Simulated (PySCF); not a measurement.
Isomers of H4B2Si. Isolated molecules, 0 K electronic values unless said otherwise. One relaxed conformer stands for each flexible species; it need not be the lowest. Strings in code marks are SMILES.

Quantity: electronic energy of isomers of H4B2Si relative to `B1B[SiH2]1`, in eV.

A: `BB=[SiH2]`
B: `B=B[SiH3]`
C: `[H]/B=[SiH]\B`

### Question
Put the candidates in order of electronic energy of isomers of H4B2Si relative to `B1B[SiH2]1`, lowest first, for B3LYP-D3(BJ)/def2-TZVP (PySCF).

### Answer
A (0.50 eV), C (0.79 eV), B (1.66 eV)
